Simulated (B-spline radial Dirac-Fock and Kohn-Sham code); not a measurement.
Relativistic shifts of the levels of Fr⁴⁺

System: Fr⁴⁺, configuration [Xe] 4f14 5d10 6s2 6p3.

Both columns are ΔSCF binding energies of the configuration average from an atomic code on a B-spline grid: non-relativistic Hartree-Fock with a point nucleus, and Dirac-Fock with a finite nucleus and the Coulomb interaction alone, averaged over the two j levels with weights 2j+1.

```csv
shell,Hartree-Fock (eV),Dirac-Fock (eV),shift (eV),shift (%)
1s,90003.1,101780.0,+11776.93,+13.09
2s,15559.0,18771.3,+3212.34,+20.65
2p,14996.7,16092.4,+1095.66,+7.31
3s,3905.4,4721.3,+815.82,+20.89
3p,3634.6,3944.2,+309.62,+8.52
3d,3134.2,3105.5,-28.69,-0.92
4s,996.9,1210.2,+213.29,+21.40
4p,873.7,949.1,+75.34,+8.62
4d,646.7,634.6,-12.07,-1.87
4f,333.3,303.5,-29.78,-8.94
5s,241.5,286.6,+45.11,+18.68
5d,112.3,106.5,-5.84,-5.20
6s,63.14,71.41,+8.27,+13.10
6p,50.77,52.27,+1.50,+2.95
```

Relativity binds 1s, 2s, 2p, 3s, 3p, 4s, 4p, 5s, 6s, 6p more strongly, among those listed most of all 4s in relative terms, and 3d, 4d, 4f, 5d more weakly, because the contracted s and p shells screen the nucleus better.

Values without a named source are computed, but for edge energies of neutral atoms, which are taken from tables.
